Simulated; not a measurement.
Reactions of `[AlH2][NH]CS`.

Calculated with an electronic-structure code (gas phase, PBE0-D4/def2-TZVP geometries, no zero-point term in ΔE). CCSD(T)/CBS is the MP2 limit (def2-TZVPP, def2-QZVPP) plus CCSD(T) − MP2 in def2-TZVPP, frozen cores. This one scheme is used for every species. Functionals use def2-TZVPP. B3LYP here is the variant with VWN-RPA as its local correlation; programs differ in this. Each species was taken in one conformer, which may not be the lowest. Close contacts that the SMILES don't draw, and that count in the energies: S···Al 2.50 Å in `[CH3][AlH][CH2]S`; Al···F 2.01 Å in `CB(F)[NH][AlH2]`.

```csv
reaction,ωB97X-V (kJ/mol),r2SCAN-D4 (kJ/mol),CCSD/CBS(def2) (kJ/mol),B3LYP-D4 (kJ/mol)
`[AlH2][NH]CS` + H₂ → CH₃SH + `[NH2][AlH2]`,-90,-87,-96,-86
`[AlH2][NH]CS` + `[CH3][AlH2]` → `[CH3][AlH][CH2]S` + `[NH2][AlH2]`,-87,-100,-91,-85
`[AlH2][NH]CS` + `CB(N)F` → `CB(F)[NH][AlH2]` + `NCS`,14,15,12,24
`[AlH2][NH]CS` + `C[Si](O)(F)Cl` → `C[Si](F)(Cl)[O][AlH2]` + `NCS`,-58,-54,-62,-57
`[AlH2][NH]CS` + ethylmethylamine → `CC[N](C)[AlH2]` + `NCS`,16,16,16,17
`[AlH2][NH]CS` + `CCCS` → `CCC[S][AlH2]` + `NCS`,-8,-9,-10,-4
`[AlH2][NH]CS` + `C=C=C=N` → `C=C=C=[N][AlH2]` + `NCS`,-7,-11,-9,-10
`[AlH2][NH]CS` + NH₃ → `NC[NH][AlH2]` + H₂S,11,16,13,16
```

Question: Give the CCSD(T)/CBS values in the same order. (An estimate is asked.)

Answer: Computed: -90, -94, 12, -59, 14, -10, -7, 16 kJ/mol.

Largest T1 diagnostic: 0.016, for `C=C=C=[N][AlH2]`.

Wall times of runs on species here (2 to 15 atoms): PBE0-D4/def2-TZVPP single point (20 runs), 0.05 to 6 s each; wB97X-V/def2-TZVPP single point (20 runs), 0.15 to 14 s each; PBE0-D4/def2-TZVP relaxation (20 runs), 0.15 s to 4.5 min each; PBE0-D4/def2-TZVP vibrational analysis (17 runs), 0.15 s to 3.6 min each. They ran on 2 to 4 threads of various AMD EPYC, Arm Neoverse and Intel Xeon processors (where recorded). Some hosts were shared, and the program was a development build.
